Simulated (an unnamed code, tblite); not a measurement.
Cost and result up the ladder for Cu(acnac)(C3H6) (C8H14CuNO) (25 atoms). Charge 0, multiplicity 1. Geometry: PBE-D4/def2-SVP.

```xyz
25

Cu    0.880    0.235   -0.639
O     1.288   -0.569    1.084
C     0.403   -0.689    2.006
C     0.873   -1.366    3.284
C    -0.942   -0.266    1.937
C    -1.575    0.375    0.838
C    -3.030    0.765    1.013
N    -0.962    0.655   -0.307
H     0.654   -0.741    4.174
H     0.353   -2.335    3.431
H     1.961   -1.550    3.224
H    -1.564   -0.447    2.825
H    -3.630   -0.092    1.378
H    -3.475    1.124    0.064
H    -3.128    1.572    1.768
H    -1.579    1.126   -0.977
C     2.526    0.172   -1.783
C     1.459    0.750   -2.495
C     0.657    0.020   -3.544
H     2.808   -0.882   -1.948
H     3.287    0.804   -1.295
H     1.403    1.854   -2.535
H    -0.416    0.300   -3.517
H     1.028    0.267   -4.564
H     0.724   -1.080   -3.422
```

The unnamed code on 4 threads of Arm Neoverse V2 on a shared host; xTB runs through tblite. Times are rough, summed over both states, and most runs start from the orbitals of an earlier one. PBE0-D4/def2-TZVP serves as the yardstick here, not as an exact answer. The other state is a doublet.

The xTB rows come from tblite. HOMO above LUMO, or a gap near zero within one spin, warns that the state may not be the lowest or that an electron is smeared out.

Raw xTB energies of ions are shifted by several eV.

```tsv
level	functions	vertical IE (eV)	difference from PBE0-D4/def2-TZVP (eV)	remarks
PBE-D4/def2-TZVP (with forces)	439	7.31	-0.03	gap within one spin near zero (+1 doublet)
GFN1-xTB	77	12.78	5.44	–
BLYP-D4/def2-TZVP	439	7.22	-0.12	gap within one spin near zero (+1 doublet)
PBE0-D4/def2-TZVP	439	7.34	0.00	–
GFN2-xTB	63	11.96	4.62	–
```

Task: Estimate how long each takes.

Result: PBE-D4/def2-TZVP (with forces) 59 s; BLYP-D4/def2-TZVP 59 s; PBE0-D4/def2-TZVP 66 s. On shared hardware such times vary by a factor of up to 3.

Wall-clock times with 25 atoms in the input: BLYP-D4/def2-TZVP single point in the unnamed code (2 runs), 9 to 50 s each on 4 threads; PBE-D4/def2-TZVP single point in the unnamed code (2 runs), 11 to 48 s each on 4 threads; PBE0-D4/def2-TZVP single point in the unnamed code (2 runs), 18 to 48 s each on 4 threads. They ran on Arm Neoverse V2. The machines were shared, so the times are rough. The unnamed code was a development build.
